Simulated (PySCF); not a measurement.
A series of related molecules.

All values: CAM-B3LYP/def2-SVPD (PySCF) at GFN2-xTB geometries, gas phase, one conformer each. Core orbitals are frozen in the response; Δα² is half the sum of the squared differences of the principal polarisabilities.

(1) Rank by polarisability anisotropy Δα, highest first.
A. `C#CC1=C(C)NN=N1`
B. `[CH3:1][O:2][c:3]1[n:4][n:5][nH:6][c:7]1[CH3:8]` with C1–O2–C3–N4 0°
C. `[CH3:1][O:2][C:3](=[O:4])[c:5]1[cH:6][n:7][nH:8][n:9]1` with C1–O2–C3–O4 0°, O2–C3–C5–C6 180°
D. `Cc1c(F)nn[nH]1`
E. `Cc1nn[nH]c1C(F)(F)F`

(2) Rank by dipole moment, highest first.
A. `[CH3:1][O:2][c:3]1[n:4][n:5][nH:6][c:7]1[CH3:8]` with C1–O2–C3–N4 0°
B. `CC1=C(C(F)(F)F)NN=N1`
C. `Cc1nn[nH]c1C`
D. `C#Cc1nn[nH]c1C`
E. `Cc1[nH]nnc1F`
F. `[CH3:1][O:2][C:3](=[O:4])[c:5]1[cH:6][n:7][nH:8][n:9]1` with C1–O2–C3–O4 0°, O2–C3–C5–C6 180°

## Answers

(1) A (7.67 Å³), C (6.42 Å³), B (5.13 Å³), E (4.17 Å³), D (3.90 Å³).

(2) E (5.44 D), D (5.16 D), C (4.89 D), A (3.40 D), F (2.00 D), B (1.64 D).

All values together:

| SMILES | formula | μ (D) | HOMO (eV) | LUMO (eV) | α (Å³) | Δα (Å³) | electrons | α per electron (Å³) |
| --- | --- | --- | --- | --- | --- | --- | --- | --- |
| C#Cc1nn[nH]c1C | C5H5N3 | 5.16 | -8.21 | 0.62 | 11.47 | 7.67 | 56 | 0.205 |
| Cc1nn[nH]c1C(F)(F)F | C4H4F3N3 | 1.64 | -9.37 | 0.10 | 10.05 | 4.17 | 76 | 0.132 |
| Cc1[nH]nnc1[SiH3] | C3H7N3Si | 4.85 | -8.67 | 0.89 | 11.92 | 4.99 | 60 | 0.199 |
| Cc1[nH]nnc1F | C3H4FN3 | 5.44 | -8.71 | 0.70 | 8.08 | 3.90 | 52 | 0.155 |
| COC(=O)c1cn[nH]n1 | C4H5N3O2 | 2.00 | -9.74 | -0.18 | 10.83 | 6.42 | 66 | 0.164 |
| COc1nn[nH]c1C | C4H7N3O | 3.40 | -7.70 | 1.06 | 10.62 | 5.13 | 60 | 0.177 |
| Cc1nn[nH]c1C | C4H7N3 | 4.89 | -8.26 | 0.99 | 9.79 | 4.31 | 52 | 0.188 |

Conformers: `[CH3:1][O:2][C:3](=[O:4])[c:5]1[cH:6][n:7][nH:8][n:9]1` with C1–O2–C3–O4 0°, O2–C3–C5–C6 180°; `[CH3:1][O:2][c:3]1[n:4][n:5][nH:6][c:7]1[CH3:8]` with C1–O2–C3–N4 0°.

How closely does the mean polarisability follow the number of electrons in this set?

The correlation coefficient is 0.25; α per electron runs from 0.132 to 0.205 Å³.

Cost: 7 timed runs behind this (TDDFT CAM-B3LYP/def2-SVPD; inputs of 11 to 15 atoms) took 36 to 99 s of wall time each (median 53 s), on one thread of Arm Neoverse V1 or Arm Neoverse V2 (where recorded). Some hosts were shared, so the times are rough.
